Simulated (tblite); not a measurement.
Species: C4H8Cl3NSi2.
SMILES with atom numbers: `[N:1]#[C:2][CH2:3][SiH2:4][CH2:5][SiH2:6][C:7]([Cl:8])([Cl:9])[Cl:10]` (hydrogens: H11, H12 on C3; H13, H14 on Si4; H15, H16 on C5; H17, H18 on Si6)

Computed geometry: GFN2-xTB, gas phase.

List the bond lengths, angles and torsions at this level.

```tsv
bond	length (bohr)	order
N1≡C2	2.162	triple
C2–C3	2.700	single
C3–Si4	3.636	single
Si4–C5	3.589	single
C5–Si6	3.566	single
Si6–C7	3.673	single
C7–Cl8, C7–Cl9, C7–Cl10	3.351	single
C3–H11, C3–H12	2.062	single
Si4–H13, Si4–H14	2.768	single
C5–H15, C5–H16	2.062	single
Si6–H17, Si6–H18	2.760	single
```

Bonds in one row agree within 0.02 bohr and their mean is given. Orders are formal, as drawn. A selection of angles:
```tsv
angle	degrees
N1–C2–C3	178.3
C2–C3–Si4	110.5
C3–Si4–C5	107.6
Si4–C5–Si6	114.5
C5–Si6–C7	106.5
Si6–C7–Cl8	110.1
Si6–C7–Cl9	110.7
Cl8–C7–Cl9	108.6
Cl8–C7–Cl10	108.4
```

Dihedral angles: C2–C3–Si4–C5 -56° (synclinal); C3–Si4–C5–Si6 171° (antiperiplanar); Si4–C5–Si6–C7 176° (antiperiplanar); C5–Si6–C7–Cl8 -59° (synclinal). The mirror-image conformer, all signs reversed, is as good.

The 4 C–Si bonds span 1.887 Å (C5–Si6, drawn single) to 1.944 Å (Si6–C7, drawn single), a spread of 0.057 Å. Of the pairs four or more bonds apart, C2···H16 is among the closest relative to their van der Waals radii: 2.95 Å, 102 % of the sum of Bondi's values. All 3 C–Cl bonds measure 1.773 to 1.774 Å. Si6 (SiH2 silicon) is distorted tetrahedral (angles from 104.2° to 114.3°). Si4 (SiH2 silicon) is tetrahedral (angles from 107.1° to 111.3°).

Point group: C1 (no symmetry element, even within 0.4 Å). Its lowest GFN2-xTB frequency is 12 cm⁻¹, too small to tell a flat minimum from a shallow saddle. The numbers are those of one conformer. 3 starts were optimised and ended at 0.00, 0.02 and 0.49 kcal/mol (GFN2-xTB); the lowest of these is shown.

Wall time of the runs with 18 atoms in the input: GFN2-xTB harmonic vibrations run, 1.4 s; GFN2-xTB geometry optimisation, 1.7 s. They ran on one thread of Intel Xeon 6975P-C. This isn't a like-for-like benchmark. The hosts were shared, so the times are rough.
